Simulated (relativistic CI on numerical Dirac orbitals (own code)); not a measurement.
Inner-shell lines of Lu56+

Computed by Dirac-Coulomb-Breit CI, KLI orbitals optimised for each configuration, a model potential for QED, valence Slater integrals scaled by 0.85 (own radial code, finite nucleus).

CI space (outside the closed core 2s2 2p6): 1s²3s²3p³, 1s3s²3p⁴, 1s3s²3p³4p, 1s²3s3p⁴, 1s3s3p⁴4p, 1s3s3p⁵. Levels of other configurations are missing.

The table holds the strongest lines. The upper levels have an inner-shell vacancy. Auger decay, open to those above the ionisation limit, is not computed, and radiative decays to configurations outside the model are missing too. Absolute energies can be off by a few tenths of a per cent, and at this charge the scaling can make term splittings too narrow, so close lines can change order. LS names give the leading component, which can be well under half, for lower levels too. Brackets number the levels in order of energy.

```
 E (eV)                  Upper                 Lower   A (s⁻¹)  gA (s⁻¹)
61765.5    1s3s²3p⁴ ⁴P5/2 [14]  1s²3s²3p³ ²D°5/2 [3]  1.37e+15  8.25e+15
61774.3    1s3s²3p⁴ ²S1/2 [16]  1s²3s²3p³ ²P°1/2 [4]  3.12e+15  6.24e+15
61775.6    1s3s²3p⁴ ⁴P5/2 [14]  1s²3s²3p³ ⁴S°3/2 [2]  1.65e+15  9.89e+15
61777.8    1s3s²3p⁴ ²P3/2 [15]  1s²3s²3p³ ²D°5/2 [3]  2.58e+15  1.03e+16
62055.6    1s3s3p⁵ ²P°3/2 [22]    1s²3s3p⁴ ²S1/2 [6]  2.04e+15  8.16e+15
62056.3    1s3s²3p⁴ ⁴P5/2 [14]  1s²3s²3p³ ²P°3/2 [1]  1.11e+15  6.69e+15
62064.1    1s3s²3p⁴ ²P1/2 [19]  1s²3s²3p³ ²P°1/2 [4]  2.15e+15  4.30e+15
62067.7    1s3s3p⁵ ⁴P°5/2 [21]    1s²3s3p⁴ ⁴P5/2 [5]  3.14e+15  1.89e+16
62068.6    1s3s²3p⁴ ²P3/2 [15]  1s²3s²3p³ ²P°3/2 [1]  6.19e+15  2.48e+16
62071.2    1s3s²3p⁴ ⁴P3/2 [17]  1s²3s²3p³ ²D°5/2 [3]  1.51e+15  6.05e+15
62074.8    1s3s3p⁵ ²P°1/2 [23]    1s²3s3p⁴ ²S1/2 [6]  1.98e+15  3.95e+15
62076.2    1s3s²3p⁴ ²D5/2 [18]  1s²3s²3p³ ²D°5/2 [3]  3.04e+15  1.82e+16
62076.5    1s3s²3p⁴ ²D3/2 [20]  1s²3s²3p³ ²P°1/2 [4]  1.89e+15  7.57e+15
62078.7    1s3s²3p⁴ ²S1/2 [16]  1s²3s²3p³ ²P°3/2 [1]  3.15e+15  6.29e+15
62081.3    1s3s²3p⁴ ⁴P3/2 [17]  1s²3s²3p³ ⁴S°3/2 [2]  1.97e+15  7.87e+15
62087.8    1s3s3p⁵ ²P°3/2 [22]    1s²3s3p⁴ ⁴P5/2 [5]  4.64e+15  1.86e+16
62087.8    1s3s²3p⁴ ²P1/2 [19]  1s²3s²3p³ ⁴S°3/2 [2]  5.11e+15  1.02e+16
62090.0    1s3s²3p⁴ ²D3/2 [20]  1s²3s²3p³ ²D°5/2 [3]  3.49e+15  1.39e+16
62100.1    1s3s²3p⁴ ²D3/2 [20]  1s²3s²3p³ ⁴S°3/2 [2]  1.46e+15  5.84e+15
64490.6  1s3s3p⁴4p ⁴D°7/2 [63]    1s²3s3p⁴ ⁴P5/2 [5]  7.34e+14  5.87e+15
64500.7  1s3s²3p³4p ²D5/2 [29]  1s²3s²3p³ ²P°3/2 [1]  7.26e+14  4.36e+15
64513.2  1s3s²3p³4p ²F7/2 [42]  1s²3s²3p³ ²D°5/2 [3]  7.35e+14  5.88e+15
64518.3  1s3s²3p³4p ⁴P5/2 [41]  1s²3s²3p³ ⁴S°3/2 [2]  5.68e+14  3.41e+15
64609.3  1s3s3p⁴4p ⁴D°7/2 [82]    1s²3s3p⁴ ⁴P5/2 [5]  5.20e+14  4.16e+15
64616.5  1s3s3p⁴4p ⁴S°3/2 [83]    1s²3s3p⁴ ⁴P5/2 [5]  1.18e+15  4.74e+15
64620.4  1s3s3p⁴4p ²P°3/2 [90]    1s²3s3p⁴ ²S1/2 [6]  1.01e+15  4.04e+15
64622.6  1s3s3p⁴4p ⁴P°5/2 [84]    1s²3s3p⁴ ⁴P5/2 [5]  1.43e+15  8.56e+15
64628.4  1s3s²3p³4p ⁴P5/2 [36]  1s²3s²3p³ ²P°3/2 [1]  1.05e+15  6.32e+15
64632.9  1s3s²3p³4p ⁴P5/2 [37]  1s²3s²3p³ ²P°3/2 [1]  5.79e+14  3.48e+15
64633.2  1s3s3p⁴4p ⁴D°7/2 [85]    1s²3s3p⁴ ⁴P5/2 [5]  9.66e+14  7.73e+15
64633.2  1s3s²3p³4p ⁴D7/2 [55]  1s²3s²3p³ ²D°5/2 [3]  4.45e+14  3.56e+15
64638.8  1s3s²3p³4p ²P3/2 [38]  1s²3s²3p³ ²P°3/2 [1]  9.55e+14  3.82e+15
64646.5  1s3s²3p³4p ⁴P5/2 [58]  1s²3s²3p³ ⁴S°3/2 [2]  1.20e+15  7.18e+15
64646.9  1s3s²3p³4p ²D5/2 [60]  1s²3s²3p³ ²D°5/2 [3]  1.48e+15  8.89e+15
64651.3  1s3s²3p³4p ²F7/2 [64]  1s²3s²3p³ ²D°5/2 [3]  1.17e+15  9.35e+15
```

Cost: the calculation behind this needed 0.23 s of wall time on one thread (processor not recorded).
